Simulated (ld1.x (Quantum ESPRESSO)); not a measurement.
# Building the PAW potential for plutonium (LDA (PZ), non-relativistic).

| Quantity | Value |
| --- | --- |
| Element | Pu (Z = 94) |
| Generator | ld1.x (Quantum ESPRESSO) 7.5 |
| Type | PAW |
| Functional | LDA (PZ) |
| Relativity | non-relativistic |
| Frozen core | [Xe] 4f14 |
| Valence charge | 26 |
| Reference configuration | 5d10 5f6 6s2 6p6 6d0 7s1.5 7p0 (charge +0.5) |
| Partial waves | 6s (bound): rcut 2.70, rcutus 2.90 bohr; 7s (bound): rcut 2.70, rcutus 2.90 bohr; 6p (bound): rcut 2.40, rcutus 2.70 bohr; 7p (bound, empty): rcut 2.40, rcutus 2.70 bohr; 5d (bound): rcut 1.35, rcutus 1.40 bohr; 6d (bound, empty): rcut 1.35, rcutus 1.40 bohr; 5f (bound): rcut 1.40, rcutus 1.65 bohr; 5f channel at -0.3 Ry: rcut 1.40, rcutus 1.65 bohr |
| Local potential | all-electron potential smoothed inside 1.50 bohr (lloc = -1) |
| Core correction | Bessel-smoothed model core, default radius (core density twice the valence density) |
| Augmentation charge | BESSEL, radius 1.45 bohr |

What the tests gave:

```
Ghost test                                : ghost state, extra bound levels that the all-electron valence spectrum of the same l lacks: s at -115.1 eV (p not tested); a true bound ghost makes a file unfit for plane-wave use (spherical-Bessel basis up to 400 Ry, 20 bohr box)
Configuration tests                       : test run stopped at test 4 of 9 (negative rho)
Lowest eigenvalue of the overlap operator : -0.04 (p channel); it is negative, so in a basis up to 400 Ry S is not positive definite and the file is unfit for use
```

Note: ghost state, extra bound levels that the all-electron valence spectrum of the same l lacks: s at -115.1 eV (p not tested). A true bound ghost makes a file unfit for plane-wave use. Its overlap operator is not positive definite in a basis up to 400 Ry (lowest eigenvalue p -0.04), so the file is unfit for use: the generalised eigenproblem breaks down once the basis is large enough, and its test numbers describe a broken file.

Generation and tests took about 1.4 s on one core of a shared server CPU.
